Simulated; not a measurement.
Reactions of `C=C[SiH2]S[SiH](F)F`.

Calculated with an electronic-structure code (gas phase, PBE0-D4/def2-TZVP geometries, no zero-point term in ΔE). CCSD(T)/CBS is the MP2 limit (def2-TZVPP, def2-QZVPP) plus CCSD(T) − MP2 in def2-TZVPP, frozen cores. This one scheme is used for every species. DFT in def2-TZVPP. Elements past krypton have def2 core potentials. For Ge, Te outer-core shells are correlated without core-valence functions, which leaves a few kJ/mol of doubt a bond. Scalar relativity is left out up to krypton. One conformer a species, not always the lowest.

```
                                                                    reaction  CCSD(T)/CBS(def2) (kcal/mol)
                 `C=C[SiH2]S[SiH](F)F` + `BN` → `BN[SiH2]C=C` + `F[SiH](F)S`                           6.5
       `C=C[SiH2]S[SiH](F)F` + `N[SiH3]` → `C=C[SiH2]N[SiH3]` + `F[SiH](F)S`                           2.2
   `C=C[SiH2]S[SiH](F)F` + `CO[SiH2]S` → `CO[SiH2]S[SiH](F)F` + `C=C[SiH2]S`                          -0.3
     `C=C[SiH2]S[SiH](F)F` + `O[SiH2]O` → `O[SiH2]O[SiH](F)F` + `C=C[SiH2]S`                         -16.2
`C=C[SiH2]S[SiH](F)F` + `[SiH3][TeH]` → `C=C[Te][SiH3]` + `F[SiH](F)S[SiH3]`                           9.7
  `C=C[SiH2]S[SiH](F)F` + `[SH][GeH3]` → `C=C[SiH2][S][GeH3]` + `F[SiH](F)S`                             ?
     `C=C[SiH2]S[SiH](F)F` + `C[SiH2]O` → `C=CO[SiH2]C` + `F[SiH](F)S[SiH3]`                             ?
                 `C=C[SiH2]S[SiH](F)F` + `BN` → `BN[SiH](F)F` + `C=C[SiH2]S`                           1.6
```

Question: Fill in the missing values. (Best estimate.)

Answer: the program gave: `C=C[SiH2]S[SiH](F)F` + `[SH][GeH3]` → `C=C[SiH2][S][GeH3]` + `F[SiH](F)S`: 0.0 kcal/mol; `C=C[SiH2]S[SiH](F)F` + `C[SiH2]O` → `C=CO[SiH2]C` + `F[SiH](F)S[SiH3]`: +17.0 kcal/mol.

Largest T1 diagnostic: 0.012, for `BN`.

Wall-clock times of runs on species here (6 to 14 atoms): PBE0-D4/def2-TZVPP single point (19 runs), 0.6 to 23 s each on 2 to 4 threads, plus one NVIDIA H100 GPU for 4 of the runs; PBE0-D4/def2-TZVP vibrational analysis (14 runs), 9 s to 5 min each on 2 to 4 threads, plus one NVIDIA H100 GPU for 2 of the runs. They ran on various AMD EPYC, Arm Neoverse and Intel Xeon processors (where recorded). Some hosts and some GPUs were shared with other jobs. The program was a development build.
